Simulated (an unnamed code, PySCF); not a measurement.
Caution: the highest occupied level lies above zero, so the state may not be bound. This triplet lies 0.29 eV above the relaxed singlet at the level frozen-core CCSD(T)/aug-cc-pVDZ // B3LYP-D3(BJ)/def2-TZVPD (unnamed code); other levels give the other order.

B3LYP has the VWN-RPA correlation part, as in Gaussian. 

Cartesian coordinates (Å):
```xyz
7

C     -1.1792    -0.0944    -0.0996
C      0.1749     0.1739     0.1154
B      1.3906    -0.5603    -0.3062
F      2.6942    -0.1914    -0.0294
H     -1.9606     0.5541     0.2829
H     -1.5019    -0.9662    -0.6600
H      0.3820     1.0843     0.6970
```
Charge -1, spin multiplicity 3.

Question: Give the total energy and highest occupied spin orbital at the level B3LYP-D3(BJ)/def2-TZVPD (PySCF).

Answer: 
```json
{
  "total_energy": "-202.7741 Ha",
  "highest_occupied_spin_orbital": "1.63 eV"
}
```
